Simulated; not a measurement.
Two structures of CH5BClN, singlet, reached by relaxing down either side of one saddle point (PBE0-D4/def2-TZVP). Energies are electronic, without zero-point energy. Computed with an electronic-structure code (basis: def2-TZVPP and def2-QZVPP); correlated methods freeze the cores. Extrapolation: Hartree–Fock as exp(−7.88 √X), correlation as X^−2.97. First:

B1  (0.146, 0.451, -0.178)
N2  (0.444, 0.795, 1.134)
C3  (-0.429, -0.937, -0.608)
H4  (0.237, -1.419, -1.330)
Cl5  (0.448, 1.690, -1.429)
H6  (0.813, 1.693, 1.395)
H7  (0.305, 0.160, 1.901)
H8  (-1.389, -0.811, -1.117)
H9  (-0.575, -1.622, 0.231)
(Å)

Second:

```
9
angstrom
B -0.2369 0.3457 -0.4085
N 0.6737 0.3248 0.8923
C -0.7529 -0.8793 -0.8900
H 0.7591 -0.6355 1.2150
Cl -0.3828 2.0452 -0.9691
H 1.6030 0.6953 0.7023
H 0.2720 0.8911 1.6373
H -1.3810 -0.9518 -1.7700
H -0.5541 -1.8354 -0.4094
```

Task: Which bonds change from the first to the second?

Result: CH₅BClN ([CH3][B]([NH2])[Cl]) → CH₂BCl ([CH2][B][Cl]) + NH₃ (still joined by a long B–N bond); bonds formed: N2–H4; bonds broken: C3–H4; bonds weakened to dative contacts: B1–N2.

Task: Give the saddle point's structure and its height above each. (To be estimated.)

Result: Computed: 80.84 kcal/mol above the first and 31.32 kcal/mol above the second (CCSD(T) at an estimated basis limit (MP2 extrapolated from triple and quadruple zeta, plus CCSD(T) − MP2 in triple zeta)).
```xyz
9
angstrom
B -0.2423 0.5035 -0.3156
N 0.6371 0.3792 0.9525
C -0.6653 -0.8355 -0.6949
H 0.6271 -0.6302 0.1270
Cl -0.1678 1.9990 -1.2521
H 1.4757 0.9407 0.9718
H 0.1881 0.3503 1.8579
H -1.0055 -1.0922 -1.6917
H -0.8471 -1.6147 0.0450
```

No T1 diagnostic of these runs exceeds 0.012.

Labels in which every atom is bracketed show which atoms are joined, not bond orders.

For scale, one of the runs: CCSD(T)/def2-TZVPP, 205 basis functions, launched by `dft run in.yaml --threads 4 --pin off --events-out ev --progress --plain --max-ram 9574MiB`. Hardware: 4 CPU threads of an Arm Neoverse V1, shared host. Wall time 40 s; peak host memory 2.7 GiB.
